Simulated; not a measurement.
Computed with an electronic-structure code on PBE0-D4/def2-TZVP structures; ΔE is electronic, products minus reactants. CCSD(T)/CBS is the MP2 limit (def2-TZVPP, def2-QZVPP) plus CCSD(T) − MP2 in def2-TZVPP, frozen cores. This one scheme is used for every species. DFT in def2-TZVPP. B3LYP here is the variant with VWN-RPA as its local correlation; programs differ in this. Each species was taken in one conformer, which may not be the lowest.

Reaction (substitution at a C–B bond): `C=CB(C)Cl` + `C#CCO` → `C#CCOC=C` + `CBCl`

```
             level  ΔE (kcal/mol)  difference from CCSD(T)/CBS
         r2SCAN-D4           15.6                         -2.0
          B3LYP-D4           15.9                         -1.7
        r2SCANh-D4           15.9                         -1.7
        r2SCAN0-D4           16.4                         -1.2
      CAM-B3LYP-D4           15.1                         -2.5
           ωB97X-V           15.4                         -2.2
           ωB97M-V           16.4                         -1.2
            B2PLYP           16.0                         -1.6
          PBE-QIDH           16.8                         -0.8
            r2SCAN           15.5                         -2.1
           r2SCANh           15.8                         -1.8
       HF/def2-SVP           15.9                         -1.7
SCS-MP2/def2-TZVPP           16.9                         -0.7
     HF/def2-QZVPP           16.1                         -1.5
    MP2/def2-QZVPP           17.9                          0.3
      HF/CBS(def2)           16.1                         -1.5
       CCSD(T)/CBS           17.6                            0
```

(1) What do rigid-rotor, harmonic-oscillator terms from PBE0-D4/def2-TZVP frequencies (298.15 K, 1 bar) make of the CCSD(T)/CBS value? (An estimate is asked.)

Largest T1 diagnostic among the species: 0.013.

Results:

(1) The calculation gave: ΔZPE = -0.8 kcal/mol, ΔH = +16.5 kcal/mol, ΔS = -12 J/(mol·K), ΔG = +17.3 kcal/mol. Modes under 50 cm⁻¹ make the entropy rough.

At CCSD(T), def2-SVP lies −2.8 kcal/mol from the extrapolated value and def2-TZVPP −0.7 kcal/mol. From BLYP to BHLYP (50 % exact exchange), in def2-TZVPP and without D4, ΔE moves by +1.4 kcal/mol. Leaving LDA and LC-ωPBE aside and taking each functional with its dispersion term where it has one, the values spread over 1.7 kcal/mol, from CAM-B3LYP-D4 to PBE-QIDH. LDA lies −1.8 kcal/mol from PBE without D4.

CCSD(T)/CBS has its own doubt, a few kJ/mol and more with outer-core shells, so smaller differences from it don't rank the levels.

Wall times of runs on species here (7 to 12 atoms): LC-wPBE/def2-TZVPP single point (2 runs), 1.1 to 2.1 s each on 4 threads; CCSD(T)/def2-SVP single point (4 runs), 1.1 to 8 s each on 2 to 4 threads; r2SCANh-D4/def2-TZVPP single point (4 runs), 2 to 4.7 s each on 2 to 4 threads; CCSD(T)/def2-QZVPP single point, 6 s on one NVIDIA H100 GPU, with 2 threads; PBE0-D4/def2-TZVP relaxation (4 runs), 9 to 82 s each on 2 to 4 threads; PBE0-D4/def2-TZVP vibrational analysis (4 runs), 42 s to 2.8 min each on 2 to 4 threads. They ran on various AMD EPYC and Arm Neoverse processors (where recorded). Some hosts and some GPUs were shared, and the program was a development build.
